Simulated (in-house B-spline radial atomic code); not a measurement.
Orbital energies and mean radii along the 77-electron series, configuration [Xe] 4f14 5d9. The effective charge is n√(-2ε), a non-relativistic measure. Computed with an all-electron radial atomic-structure program (B-spline basis): Dirac-Hartree-Fock, average of the configuration, finite nuclei.

| ion | Z | energy of 5p3/2 (Eh) | mean radius of 5p3/2 (bohr) | energy of 5d5/2 (Eh) | mean radius of 5d5/2 (bohr) | energy of 4f5/2 (Eh) | mean radius of 4f5/2 (bohr) | effective charge of 5p3/2 |
| --- | --- | --- | --- | --- | --- | --- | --- | --- |
| U15+ | 92 | -17.067 | 0.75383 | -12.877 | 0.84164 | -24.663 | 0.34974 | 29.212 |
| Np16+ | 93 | -18.461 | 0.73621 | -14.103 | 0.81792 | -26.699 | 0.3424 | 30.382 |
| Pu17+ | 94 | -19.901 | 0.71943 | -15.373 | 0.7957 | -28.802 | 0.33538 | 31.544 |
| Am18+ | 95 | -21.386 | 0.70344 | -16.686 | 0.77483 | -30.971 | 0.32866 | 32.7 |
| Cm19+ | 96 | -22.916 | 0.68817 | -18.042 | 0.75518 | -33.206 | 0.32222 | 33.85 |
| Bk20+ | 97 | -24.492 | 0.67358 | -19.441 | 0.73661 | -35.507 | 0.31604 | 34.994 |
| Cf21+ | 98 | -26.113 | 0.65962 | -20.883 | 0.71905 | -37.873 | 0.31011 | 36.134 |
| Es22+ | 99 | -27.779 | 0.64624 | -22.367 | 0.70239 | -40.304 | 0.30441 | 37.268 |
| Fm23+ | 100 | -29.489 | 0.63341 | -23.894 | 0.68657 | -42.801 | 0.29892 | 38.399 |
| Md24+ | 101 | -31.245 | 0.62109 | -25.464 | 0.67152 | -45.362 | 0.29364 | 39.525 |

(1) How does the screening of 5p3/2 change?

Results:

(1) Z less the effective charge goes from 62.79 at Z = 92 to 61.47 at Z = 101; as the effective charge is taken from the energy by the non-relativistic formula, relativistic binding enters this too.

Cost: 10 timed runs behind this took 0.56 to 2 s of wall time each (median 1.3 s), on one thread (processor not recorded).
